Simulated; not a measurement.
Correlation energies from several functionals, in hartree. Species: Rg [Rn] 5f14 6d10 7s1; Ra [Rn] 7s2; Cl2+ [Ne] 3s2 3p3; Ra [Rn] 7s2; Gd3+ [Xe] 4f7. All-electron calculation, non-relativistic Kohn-Sham, exchange-only PBE, spin-polarised, spherical densities, point nucleus. Program: a radial shooting solver on a logarithmic mesh with Libxc functionals. Every spin shell is full or empty, so the densities are truly spherical. Functionals are evaluated on that one density, not self-consistently.

[
 {"functional": "PW92", "Rg": "-12.083", "Ra": "-9.1799", "Cl2+": "-1.1947", "Gd3+": "-6.1704"},
 {"functional": "PZ", "Rg": "-12.100", "Ra": "-9.1911", "Cl2+": "-1.1886", "Gd3+": "-6.1632"},
 {"functional": "Chachiyo", "Rg": "-11.964", "Ra": "-9.0826", "Cl2+": "-1.1707", "Gd3+": "-6.0884"},
 {"functional": "PBE", "Rg": "-7.3451", "Ra": "-5.4240", "Cl2+": "-0.55292", "Gd3+": "-3.5175"},
 {"functional": "PBEsol", "Rg": "-8.1586", "Ra": "-6.0684", "Cl2+": "-0.65007", "Gd3+": "-3.9602"},
 {"functional": "LYP", "Rg": "-6.1957", "Ra": "-4.7541", "Cl2+": "-0.60570", "Gd3+": "-3.2243"},
 {"functional": "P86", "Rg": "-8.2077", "Ra": "-6.1059", "Cl2+": "-0.63036", "Gd3+": "-3.9702"},
 {"functional": "PW91", "Rg": "-7.8445", "Ra": "-5.8165", "Cl2+": "-0.61141", "Gd3+": "-3.7934"},
 {"functional": "OP (B88)", "Rg": "-6.1151", "Ra": "-4.6585", "Cl2+": "-0.57919", "Gd3+": "-3.1508"},
 {"functional": "TPSS", "Rg": "-7.3385", "Ra": "-5.4225", "Cl2+": "-0.55909", "Gd3+": "-3.5187"},
 {"functional": "revTPSS", "Rg": "-7.3891", "Ra": "-5.4706", "Cl2+": "-0.57296", "Gd3+": "-3.5524"},
 {"functional": "SCAN", "Rg": "-7.3986", "Ra": "-5.4656", "Cl2+": "-0.55251", "Gd3+": "-3.5438"},
 {"functional": "r2SCAN", "Rg": "-7.3972", "Ra": "-5.4861", "Cl2+": "-0.55788", "Gd3+": "-3.5607"}
]

Timing: 5 timed runs behind this needed 0.11 to 0.33 s of wall time each (median 0.26 s), on one thread (processor not recorded).
